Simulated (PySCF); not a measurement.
## A survey of 29Si NMR shifts

PySCF calculation with geometry: GFN2-xTB and σ from GIAO-PBE0/pcSseg-1; no relativistic terms, no solvent model, fast rotation and ring inversion assumed for equivalent nuclei, one conformer.

Shieldings were converted by a linear fit to measured shifts: 29Si: δ = 279.94 − 0.822σ (rms 8.9 ppm, 72 shifts, 25.8 ppm with the 6 outliers that the fit left out vs TMS, solution or neat liquid). Occasional misses reach two or three times the rms, and more in compound classes unlike the fitted ones.

Question: Give the 29Si shifts of `CSc1ccc(S[SiH3])o1`, `FC(F)[SiH2]C/C=C/Cl`, `C[C@]([SiH3])(C(=S)CF)C(F)F`, `CC#C[C@@H]1CS[Si@@H](O)S1`, `C#CC(=S)S[SiH2]OCC`.

Answer: 
```
                   compound                                        environment  δ (ppm)
         CSc1ccc(S[SiH3])o1                           silicon bonded to S, 3 H    -56.1
        FC(F)[SiH2]C/C=C/Cl                         silicon bonded to 2 C, 2 H    -47.3
C[C@]([SiH3])(C(=S)CF)C(F)F                           silicon bonded to C, 3 H    -35.7
  CC#C[C@@H]1CS[Si@@H](O)S1  silicon bonded to O, 2 S, H, in a 5-membered ring      9.4
         C#CC(=S)S[SiH2]OCC                        silicon bonded to O, S, 2 H    -44.2
```

Question: Match the shifts 13.4, -34.9, -51.1, -66.3, -78.3 ppm to `CC1=NN([SiH3])C[C@@H]1C(F)(F)F`, `Cc1cc([SH]=O)sc1[SiH3]`, `CSc1ccsc1[SiH2]O`, `C#C[C@@H]1CS[Si@@H](OC)S1`, `C/C=N/N[SiH3]`.

Answer: 13.4: C#C[C@@H]1CS[Si@@H](OC)S1 (silicon bonded to O, 2 S, H, in a 5-membered ring); -34.9: CSc1ccsc1[SiH2]O (silicon bonded to C, O, 2 H); -51.1: CC1=NN([SiH3])C[C@@H]1C(F)(F)F (silicon bonded to N, 3 H); -66.3: C/C=N/N[SiH3] (silicon bonded to N, 3 H); -78.3: Cc1cc([SH]=O)sc1[SiH3] (silicon bonded to C, 3 H).

Cost: 10 timed runs behind this (PBE0/pcSseg-1 NMR shielding; inputs of 13 to 20 atoms) took 19 to 88 s of wall time each (median 68 s), on one thread of various Arm Neoverse and Intel Xeon processors (where recorded). Some hosts were shared with other jobs.
